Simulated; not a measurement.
The gradient vanishes at this geometry of [trigermane]+.

```xyz
11

Ge     1.1674     1.3501     0.5459
Ge    -0.8165    -0.2137     0.9842
Ge    -0.4908    -1.1822    -1.3799
H      2.3958     0.4530     0.3452
H      0.7788     2.2358    -0.6452
H      1.0628     2.0281     1.9354
H     -2.1462     0.5446     1.1575
H     -0.5344    -1.2267     2.1100
H      0.7191    -0.5297    -2.0638
H     -1.8516    -0.7985    -1.9906
H     -0.2842    -2.6608    -0.9985
```
Charge +1, spin multiplicity 2.

**Question.** A frequency calculation with PBE/def2-TZVP, unrestricted follows. What does it show?

**Answer.** First-order saddle, 60i cm⁻¹. Harmonic wavenumbers (cm⁻¹): 60i, 63, 110, 132, 196, 287, 330, 336, 400, 434, 476, 489, 663, 709, 792, 792, 820, 825, 827, 2053, 2090, 2105, 2128, 2140, 2142, 2152, 2167. The lowest imaginary mode moves mainly H11, H9, H10. Stepping along it and relaxing lowers the energy by 0.35 kcal/mol: the bonds are kept (that point against this one: another conformation, Ge–Ge–Ge–H torsions 54/70/71/171/172° against 2/62/63/118/122/179°), and the point group is then C2 (minimum). At the final point <S²> = 0.75.
